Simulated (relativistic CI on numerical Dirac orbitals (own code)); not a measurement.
Mc XXII: q coefficients and field-shift factors

Calculated at this level of theory: Dirac-Coulomb-Breit CI, orbitals from a KLI potential per configuration, derivatives by finite differences, unscaled Slater integrals, QED left out (own radial code, finite nucleus).

Configurations in the expansion (outside the closed core [Xe] 4f14 5d10 6p6): 5f⁸6s², 5f¹⁰, 5f⁹6s. Levels of other configurations are missing.

With x = (α/α₀)² − 1 an excitation energy changes as ω = ω₀ + qx; K = 2q/ω₀ is the relative enhancement. Terms are leading LS components, so labels can repeat. The field-shift factor is F = δν/δ⟨r²⟩ for the transition from the lowest level.

Lowest level 5f⁸6s² ⁵G6.

| Level | ω₀ (cm⁻¹) | q (cm⁻¹) | K | F (GHz/fm²) |
| --- | --- | --- | --- | --- |
| 5f⁸6s² ³F4 | 6528.7 | -3464 | -1.06 | -0.613 |
| 5f⁸6s² ³P2 | 25692.2 | 960.3 | 0.0748 | 6.16 |
| 5f⁸6s² ³P0 | 49585.8 | 19640 | 0.792 | 19.1 |
| 5f⁸6s² ⁷F5 | 50584.3 | 61690 | 2.44 | 47.6 |
| 5f⁸6s² ⁷F6 | 56307.4 | 50570 | 1.8 | 42.3 |
| 5f⁸6s² ⁷F3 | 57194.1 | 60520 | 2.12 | 48.2 |
| 5f⁸6s² ⁵D1 | 68172.2 | 64870 | 1.9 | 52.6 |
| 5f⁸6s² ⁵D4 | 70237.8 | 51140 | 1.46 | 45.7 |
| 5f⁸6s² ³M10 | 76483.6 | 51440 | 1.35 | 47.9 |
| 5f⁸6s² ³I7 | 76898.5 | 50920 | 1.32 | 47.6 |
| 5f⁸6s² ³G5 | 84651.1 | 53930 | 1.27 | 50.6 |
| 5f⁸6s² ³K8 | 84883.4 | 52210 | 1.23 | 50 |
| 5f⁸6s² ³L9 | 89089.8 | 52940 | 1.19 | 51.4 |

At this charge energies of transitions that change n are usually good to better than 1 %, and those within a shell (Δn = 0) to a few per cent. Terms inside the open d or f shell come out 10 to 20 % too wide with unscaled integrals.
